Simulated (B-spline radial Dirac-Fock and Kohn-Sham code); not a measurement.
**Cm³⁺: eigenvalues, ΔSCF and the reference**

System: the Cm³⁺ ion, configuration [Rn] 5f6 7s1 (not the ground configuration).

The density-functional columns are spherical, spin-unpolarised Dirac-Kohn-Sham results without Breit or QED terms: −ε is minus the orbital energy of the initial state and ΔSCF the difference of two total energies. The reference in the last column comes from Dirac-Fock energy differences between relaxed states, corrected for Breit and QED terms. All numbers are from a radial finite-basis atomic code, in eV; a selection of levels is shown. For the 1s level of heavy atoms much of the gap between ΔSCF and the reference is the Breit and QED part, -855.9 eV here; for other levels the error of the functional can be larger.

| level | LDA −ε | LDA ΔSCF | Dirac-Fock |
| --- | --- | --- | --- |
| 1s | 128300.7 | 129128.7 | 128272.2 |
| 2s | 24388.6 | 24549.6 | 24575.0 |
| 2p1/2 | 23590.5 | 23803.0 | 23695.1 |
| 2p3/2 | 18856.5 | 19016.5 | 19012.9 |
| 3s | 6266.9 | 6316.1 | 6388.9 |
| 3p1/2 | 5895.0 | 5948.6 | 5990.2 |
| 3p3/2 | 4792.2 | 4837.3 | 4890.3 |
| 3d3/2 | 4197.7 | 4252.5 | 4270.4 |
| 3d5/2 | 3979.3 | 4031.3 | 4055.5 |
| 4s | 1661.4 | 1683.5 | 1734.9 |
| 4p1/2 | 1490.2 | 1512.5 | 1552.3 |
| 4p3/2 | 1196.2 | 1216.2 | 1256.8 |
| 4d3/2 | 922.4 | 942.7 | 967.6 |
| 4d5/2 | 869.1 | 888.8 | 914.1 |
| 4f5/2 | 508.3 | 529.0 | 531.6 |
| 4f7/2 | 493.9 | 514.3 | 517.6 |
| 5s | 403.4 | 415.1 | 432.4 |
| 5p1/2 | 334.3 | 345.7 | 357.2 |
| 5p3/2 | 260.4 | 270.9 | 284.6 |
| 5d3/2 | 158.5 | 168.3 | 171.3 |
| 5d5/2 | 147.4 | 157.0 | 160.3 |
| 5f | 36.83 | 44.69 | 41.86 |
| 6p1/2 | 64.25 | 71.05 | 69.69 |
| 6p3/2 | 51.25 | 57.42 | 56.18 |
| 7s | 25.52 | 29.03 | 27.42 |

Values without a named source are computed, but for edge energies of neutral atoms, which are taken from tables.
